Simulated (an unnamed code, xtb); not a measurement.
**C3H5BN2S: 3 structures ranked**

3 gas-phase structures of C3H5BN2S, from a drawn sample of its isomers (lower ones may exist). Each was relaxed with GFN2-xTB:

A. `Bc1cn(S)cn1`, a singlet
B. `Bc1nccn1S`, a singlet
C. `Bc1cncn1S`, a singlet

Which do you expect lowest at r2SCAN-D4/def2-SVP//GFN2-xTB, and how would the others follow?

Calculated order at r2SCAN-D4/def2-SVP//GFN2-xTB: C (0.000), A (0.210), B (0.273) eV.

Energies above the lowest of each column, in eV; the last columns are at r2SCAN-D4/def2-SVP geometries:

```
structure  GFN2-xTB  HF/STO-3G  r2SCAN-D4/def2-SVP//GFN2-xTB  r2SCAN-D4/def2-SVP  CCSD(T)/def2-SVP + ΔMP2/def2-TZVPP
        C     0.000      0.000                         0.000               0.000                               0.000
        A     0.178      0.092                         0.210               0.212                               0.170
        B     0.070      0.265                         0.273               0.186                               0.199
```

Every level run on C puts it lowest or level with the lowest. Flexible structures stand in one conformer each, not always the lowest. ΔMP2 is the change of the MP2 energy from the smaller to the larger basis.

Programs: unnamed code, xtb 6.7.1.

Wall times with 12 atoms in the input: unnamed code (15 runs), 0.24 to 62 s each. They ran on 2 threads of Intel Xeon Platinum 8488C (Sapphire Rapids). The hosts were shared, so the times are rough. The unnamed code was a development build.
